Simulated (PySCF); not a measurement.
Cost against size for one kind of job: PySCF 2.14.0, density-fitted response routines, GIAO PBE0/pcSseg-1 NMR shielding, non-relativistic, gas phase; work: shieldings, charges and field gradients. Hardware: an Arm Neoverse V1 with one thread, on a shared host. Times come from a shared host and carry two figures at best.

```tsv
species (SMILES)	atoms	electrons	basis functions	SCF cycles	wall time
[CH3][Mg][SiH3]	9	38	87	11	?
FC[SiH2][SiH3]	11	50	117	12	7.6 s
O[SiH2]C/C=C/Br	13	82	168	12	52 s
CC/C(=C/F)SC	16	64	171	14	21 s
[SiH3]NCC[SiH2]P	18	74	183	12	29 s
CN[Si@@H]1CC[C@H](F)[SiH2]1	20	80	210	13	59 s
[GeH3][GeH]([GeH3])[GeH3]	14	138	214	11	54 s
C=CC[C@H](C#N)[SiH2]O[SiH3]	20	84	222	14	68 s
C=N[SiH2][Si@@H](C#CC)OC	20	84	222	15	50 s
C#CB([CH2][GeH2][CH3])SC	19	94	222	12	47 s
CC#C[P@@](=O)([O-])CCC(F)(F)F	19	102	246	15	70 s
```

Task: Estimate the withheld figures.

Result: `[CH3][Mg][SiH3]`: 4.5 s.

Task: With all rows, how does the wall time grow with the number of basis functions N?

Result: A straight line through log(time) against log(N) has slope 2.8 between N = 87 and 246, and the rows scatter about it by a factor of about 1.3 (standard error of the fit). This is a fit to these rows, whose iteration counts differ, not the method's formal scaling.
